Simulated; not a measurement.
The numbers below are computed, except where a source is named.
Mn+, 24 electrons, occupied as [Ar] 3d5 4f1 (not the ground configuration). Level of theory: non-relativistic Kohn-Sham, RPBE, spin-unpolarised, spherical densities, point nucleus (a radial shooting solver on a logarithmic mesh with Libxc functionals).

X-ray form factor f0, the Fourier transform of the density (f0(0) = 24):

sin(theta)/lambda (1/angstrom),f0 (electrons)
0.05,22.852
0.1,21.798
0.15,20.581
0.2,19.068
0.25,17.462
0.3,15.874
0.4,13.030
0.5,10.811
0.6,9.214
0.8,7.342
1,6.326
1.25,5.355
1.5,4.440
2,2.920

Timing: the calculation behind this took 0.09 s (wall time) on one thread (processor not recorded).
